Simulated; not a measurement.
Reaction (ligand exchange at the Al–C bond): `C[C]1([AlH2])C=C1` + ethanol → `CC[O][AlH2]` + `CC1C=C1`

Calculated with an electronic-structure code (gas phase, PBE0-D4/def2-TZVP geometries, no zero-point term in ΔE). CCSD(T)/CBS adds triple-zeta CCSD(T) − MP2 to the extrapolated MP2 energy (def2 sets, frozen cores). Functionals use def2-TZVPP. B3LYP here is the variant with VWN-RPA as its local correlation; programs differ in this. Each species was taken in one conformer, which may not be the lowest.

`C[C]1([AlH2])C=C1`:

```xyz
12

C    -1.001    0.328   -1.069
C     0.005   -0.060    0.002
Al    0.878    1.327    1.060
C    -0.167   -1.433    0.660
C     0.777   -1.367   -0.203
H    -0.549    0.971   -1.831
H    -1.403   -0.557   -1.574
H    -1.845    0.883   -0.646
H     0.585    2.878    0.835
H     1.914    0.870    2.177
H    -0.759   -2.002    1.356
H     1.564   -1.840   -0.766
```

`CCO`:

```xyz
9

C     0.692    0.436    0.406
C    -0.179   -0.360   -0.541
O    -1.335   -0.880    0.082
H     1.600    0.779   -0.097
H     0.982   -0.173    1.265
H     0.165    1.320    0.777
H     0.366   -1.229   -0.917
H    -0.449    0.253   -1.413
H    -1.841   -0.145    0.439
```

`CC[O][AlH2]`:

Cartesian coordinates in Å:
```
C -1.366 -0.049 0.894
C 0.139 0.051 0.785
O 0.603 -0.609 -0.362
Al 1.382 -0.096 -1.768
H -1.679 -1.095 0.901
H -1.716 0.424 1.815
H -1.851 0.448 0.050
H 0.604 -0.414 1.663
H 0.443 1.108 0.783
H 1.723 1.444 -1.931
H 1.717 -1.212 -2.830
```

`CC1C=C1`:

Cartesian coordinates in Å:
```
C -0.843 -0.415 0.873
C 0.227 0.419 0.213
C 0.297 0.586 -1.273
C 1.205 -0.170 -0.756
H -0.485 -0.848 1.813
H -1.727 0.185 1.105
H -1.152 -1.235 0.220
H 0.568 1.253 0.833
H -0.152 1.033 -2.145
H 2.063 -0.809 -0.884
```

Problem. Is it downhill or uphill in electronic energy at CCSD(T)/CBS, and by how much? (Best estimate.)

Solution. The calculation gave: Downhill: ΔE = -1.61 eV.

Problem. What do these levels give: B3LYP-D4, ωB97M-V, B2PLYP, MP2/def2-TZVPP, MP2/def2-QZVPP, SCS-MP2/def2-QZVPP? (An estimate is asked.)

Solution. The program gave: B3LYP-D4 -1.67, ωB97M-V -1.63, B2PLYP -1.70, MP2/def2-TZVPP -1.63, MP2/def2-QZVPP -1.62, SCS-MP2/def2-QZVPP -1.66 eV.

Largest T1 diagnostic among the species: 0.012.

The D4 term adds +0.04 eV with B3LYP and +0.02 eV with PBE0; it sums over pairs of atoms, weighted by their polarisabilities, and B3LYP, whose exchange is more repulsive, gets the larger term. From PBE to PBE0 (25 % exact exchange), in def2-TZVPP and without D4, ΔE moves by −0.03 eV. In def2-TZVPP, CCSD(T) changes the Hartree–Fock value by +0.19 eV (the triples alone add +0.04 eV) and MP2 changes it by +0.19 eV.

Wall-clock times of runs on species here (9 to 12 atoms): PBE0-D4/def2-TZVPP single point (4 runs), 2.2 to 3.9 s each on 2 to 4 threads; B3LYP-D4/def2-TZVPP single point (4 runs), 2.5 to 7 s each on 2 to 4 threads; wB97M-V/def2-TZVPP single point (4 runs), 7 to 19 s each on 2 to 4 threads; PBE0-D4/def2-TZVP relaxation (4 runs), 14 to 45 s each on 2 to 4 threads; CCSD(T)/def2-TZVPP single point (4 runs), 30 s to 2.6 min each on 2 to 4 threads; PBE0-D4/def2-TZVP vibrational analysis (3 runs), 63 s to 3.3 min each on 2 threads. They ran on Arm Neoverse V1 or Arm Neoverse V2 (where recorded). Some hosts were shared, so the times are rough. The program was a development build.
